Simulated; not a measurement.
Species: Tm3+. Configuration: [Kr] 4d10 4f13 5s1 5p6 (not the ground configuration).

Method: scalar-relativistic Kohn-Sham, r2SCAN, spin-polarised, spherical densities, finite nucleus; open shells are filled with parallel spins first (spin-orbit coupling, left out, can overturn this in heavy ions); meta-GGA in the generalised Kohn-Sham scheme; Fermi nuclear charge, rms radius 5.2256 fm; computed with a radial shooting solver on a logarithmic mesh with Libxc functionals.

Energy parts (hartree):
part                       energy
total                 -13563.9467
kinetic                14740.6686
electron-nucleus      -33264.9347
Hartree                 5245.0841
exchange-correlation    -284.7648

Orbitals (lengths in bohr, moments of r in powers of bohr; <r^-3> diverges for s and p1/2):
orbital  occ.  eigenvalue (hartree)  <r^-3>
1s up       1             -2182.554       -
1s down     1             -2182.549       -
2s up       1             -370.0248       -
2s down     1             -370.0225       -
2p up       3             -326.7331   15130
2p down     3             -326.7302   15130
3s up       1             -84.33883       -
3s down     1             -84.31523       -
3p up       3             -71.16361    3291
3p down     3             -71.13964    3293
3d up       5             -54.88116   433.0
3d down     5             -54.86185   433.2
4s up       1             -17.69898       -
4s down     1             -17.64714       -
4p up       3             -13.35359   737.2
4p down     3             -13.30186   736.9
4d up       5              -7.55614   81.75
4d down     5              -7.50158   81.83
4f up       7              -1.23937   11.66
4f down     6              -1.18042   11.66
5s up       1              -3.14872       -
5s down     0              -3.05777       -
5p up       3              -2.11521   98.08
5p down     3              -2.04654   94.06

The highest occupied level is 4f down at -32.121 eV. The configuration is held as typed, so some empty levels lie below it. Summed over all electrons, <r^2> = 32.70 bohr^2, which gives a Langevin (diamagnetic) susceptibility term of -25.9 x 10^-6 cm^3/mol. Spin moment in Bohr magnetons: 2.

Time and hardware: the calculation behind this took 0.19 s on one thread (processor not recorded).
